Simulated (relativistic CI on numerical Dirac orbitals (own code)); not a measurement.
Radial Dirac CI calculation of Ac I.

Command:

```sh
python run_levels.py task.json out
```

Input:

```
atom Ac  Z=89  charge=0  electrons=89
nucleus A=227  rms_radius_fm=5.6697
hamiltonian dirac-coulomb  breit=on  qed=on  c_scale=1
orbitals kli  potential=per-configuration
slater_scale 1
correlation none
mixing on
grid step=0.0125 r_max=161.8
scf mixing=0.4 start=green max_iterations=150 tolerance=2e-08 node_fill=0.05
configurations
  [Rn] 6d 7s2
  [Rn] 7s2 7p
  [Rn] 6d 7s 7p
end
```

Output:

```
SCF 1: [Rn] 6d 7s2
 iter      energy (Ha)   residual   last orbital (Ha)
    1    -25748.147091   1.75e+00     -0.16729
    2    -25760.233344   7.78e-01     -0.18038
    3    -25761.964518   3.08e-01     -0.20927
    4    -25762.195163   6.61e-02     -0.22834
    5    -25762.202515   5.13e-03     -0.23206
    6    -25762.203667   1.62e-03     -0.23251
    7    -25762.203949   1.42e-04     -0.23315
    8    -25762.203975   1.02e-04     -0.23321
    9    -25762.203964   1.56e-05     -0.23322
   10    -25762.203961   8.43e-07     -0.23322
   11    -25762.203960   2.63e-07     -0.23322
   12    -25762.203960   2.31e-08     -0.23322
   13    -25762.203960   1.17e-08     -0.23322
SCF 2: [Rn] 7s2 7p
 iter      energy (Ha)   residual   last orbital (Ha)
    1    -25748.151772   1.75e+00     -0.09178
    2    -25760.211195   7.78e-01     -0.10216
    3    -25761.939841   3.03e-01     -0.11653
    4    -25762.169191   6.07e-02     -0.12315
    5    -25762.174508   5.81e-03     -0.12149
    6    -25762.176168   2.72e-03     -0.12146
    7    -25762.175931   2.75e-04     -0.12158
    8    -25762.175982   6.85e-05     -0.12159
    9    -25762.175975   6.07e-06     -0.12159
   10    -25762.175974   1.85e-07     -0.12159
   11    -25762.175975   1.64e-07     -0.12159
   12    -25762.175975   1.85e-08     -0.12159
SCF 3: [Rn] 6d 7s 7p
 iter      energy (Ha)   residual   last orbital (Ha)
    1    -25748.072596   1.75e+00     -0.09178
    2    -25760.159607   7.78e-01     -0.10773
    3    -25761.901703   3.01e-01     -0.11518
    4    -25762.123022   7.04e-02     -0.11298
    5    -25762.131411   6.58e-03     -0.10895
    6    -25762.132307   1.93e-03     -0.10860
    7    -25762.132599   1.27e-04     -0.10848
    8    -25762.132626   3.16e-05     -0.10846
    9    -25762.132628   7.28e-06     -0.10845
   10    -25762.132629   6.98e-07     -0.10844
   11    -25762.132629   6.53e-07     -0.10844
   12    -25762.132629   1.65e-08     -0.10844
orbital energies (Ha): 5d3/2 -3.0994  5d5/2 -2.8767  6s -1.5400  6p1/2 -0.9849  6p3/2 -0.7447  6d3/2 -0.1745  6d5/2 -0.1621  7s -0.2332
configuration averages (Ha): Dirac-Coulomb, Breit, QED
  6d 7s2                      -25762.203960   33.277375   23.261679
  7s2 7p                      -25762.175975   33.277851   23.261922
  6d 7s 7p                    -25762.132629   33.277390   23.261344
levels: no., configuration, term, J, E (cm-1), weight
   1 6d 7s2                 2D   3/2              0.0  1.00
   2 7s2 7p                 2P*  1/2            235.8  0.85
   3 6d 7s2                 2D   5/2           1538.4  1.00
   4 6d 7s 7p               4F*  3/2           4867.7  0.83
   5 7s2 7p                 2P*  3/2           5275.3  0.74
   6 6d 7s 7p               4F*  5/2           6313.7  0.91
   7 6d 7s 7p               4F*  7/2           8408.6  0.93
   8 6d 7s 7p               4D*  1/2           9633.6  0.96
   9 6d 7s 7p               4D*  3/2           9992.4  0.87
  10 6d 7s 7p               4D*  5/2          10159.9  0.50
  11 6d 7s 7p               4F*  9/2          11095.0  1.00
  12 6d 7s 7p               4D*  5/2          11742.4  0.40
  13 6d 7s 7p               4D*  7/2          12367.2  0.92
  14 6d 7s 7p               2D*  3/2          12433.5  0.48
lowest total energy -25705.669113 Ha
end: converged
```

Against the reference input this run has: end of the grid at 161.8 bohr. The reference run ends at -25705.669113 Ha with Breit and QED terms. The change (end of the grid at 161.8 bohr) leaves the energy and the levels as they were.

With so few configurations and no correlation, terms lie too far apart (by 10 to 50 % or more near neutrality), their order can be wrong, and levels of other configurations are missing.
